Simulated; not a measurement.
`F[SiH2]N[SiH2]Cl` + `B[SiH](C)[SiH3]` → `F[SiH2]N[SiH2][SiH3]` + `B[SiH](C)Cl`  (redistribution)

Computed with an electronic-structure code on PBE0-D4/def2-TZVP structures; ΔE is electronic, products minus reactants. CCSD(T)/CBS is the MP2 limit (def2-TZVPP, def2-QZVPP) plus CCSD(T) − MP2 in def2-TZVPP, frozen cores. DFT in def2-TZVPP. B3LYP here is the variant with VWN-RPA as its local correlation; programs differ in this. One conformer a species, not always the lowest.

```csv
level,ΔE (kJ/mol),difference from CCSD(T)/CBS
PBE-D4,21.1,2.6
r2SCAN-D4,21.5,3.0
PBE0-D4,20.0,1.5
B3LYP-D4,17.5,-1.0
ωB97X-V,16.3,-2.2
ωB97M-V,18.7,0.2
B2PLYP,17.9,-0.6
PBE,20.7,2.2
r2SCAN,21.4,2.9
PBE0,19.6,1.1
B3LYP,16.9,-1.6
HF/def2-TZVPP,11.7,-6.8
MP2/def2-TZVPP,20.1,1.6
SCS-MP2/def2-TZVPP,17.6,-0.9
CCSD/def2-TZVPP,17.9,-0.6
CCSD(T)/def2-TZVPP,19.4,0.9
HF/def2-QZVPP,11.8,-6.7
MP2/def2-QZVPP,19.6,1.1
SCS-MP2/def2-QZVPP,17.2,-1.3
HF/CBS(def2),11.8,-6.7
MP2/CBS(def2),19.2,0.7
CCSD/CBS(def2),17.1,-1.4
CCSD(T)/CBS,18.5,0
```

Largest T1 diagnostic among the species: 0.013.

In def2-TZVPP, CCSD(T) changes the Hartree–Fock value by +7.6 kJ/mol (the triples alone add +1.4 kJ/mol) and MP2 changes it by +8.4 kJ/mol.

CCSD(T)/CBS has its own doubt, a few kJ/mol and more with outer-core shells, so smaller differences from it don't rank the levels.

Wall times of runs on species here (10 to 13 atoms): PBE-D4/def2-TZVPP single point (4 runs), 2.2 to 3.5 s each; PBE0-D4/def2-TZVP vibrational analysis (3 runs), 1.9 to 2.7 min each. They ran on 2 to 4 threads of Arm Neoverse V1 or Arm Neoverse V2 (where recorded). Some hosts were shared with other jobs. The program was a development build.
